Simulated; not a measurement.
Start from `C=C([SiH3])S` and change one atom or group to get `C=C(S)S`.

PBE0-D4/def2-TZVP geometries, multiplicity 1. Each molecule was computed in one conformer, which needn't be the lowest.

| property | `C=C([SiH3])S` |
| --- | --- |
| zero-point energy (PBE0-D4/def2-TZVP) / kJ/mol | 174.7 |
| HOMO–LUMO gap (PBE0/def2-TZVPP) / eV | 6.14 |
| LUMO energy (PBE/def2-TZVPP) / eV | -1.49 |
| HOMO energy (PBE0/def2-TZVPP) / eV | -6.69 |
| size of the dipole moment (B3LYP/def2-TZVPP) / D | 1.11 |
| LUMO energy (ωB97M-V/def2-TZVPP) / eV | 1.53 |

Problem. What does the change do to each property? (Estimate.)

Solution. The program gave:
```tsv
property	`C=C(S)S`	shift
zero-point energy (PBE0-D4/def2-TZVP) / kJ/mol	134.3	-40.4
HOMO–LUMO gap (PBE0/def2-TZVPP) / eV	6.12	-0.02
LUMO energy (PBE/def2-TZVPP) / eV	-1.41	0.08
HOMO energy (PBE0/def2-TZVPP) / eV	-6.59	0.10
size of the dipole moment (B3LYP/def2-TZVPP) / D	1.17	0.06
LUMO energy (ωB97M-V/def2-TZVPP) / eV	1.57	0.04
```

The zero-point energy changes by -40.4 kJ/mol with -6 modes. Dipoles are sizes alone; their direction can turn.

B3LYP here is the variant with VWN-RPA as its local correlation; programs differ in this.

Positive LUMOs are unbound, so they and the gaps depend on the basis.

Wall-clock times of runs on species here (8 to 10 atoms): PBE0-D4/def2-TZVPP single point (2 runs), 3.4 to 4.2 s each; PBE0-D4/def2-TZVP vibrational analysis (2 runs), 2 to 2.9 min each. They ran on 2 threads of Arm Neoverse V1 or Arm Neoverse V2. The hosts were shared with other jobs. The program was a development build.
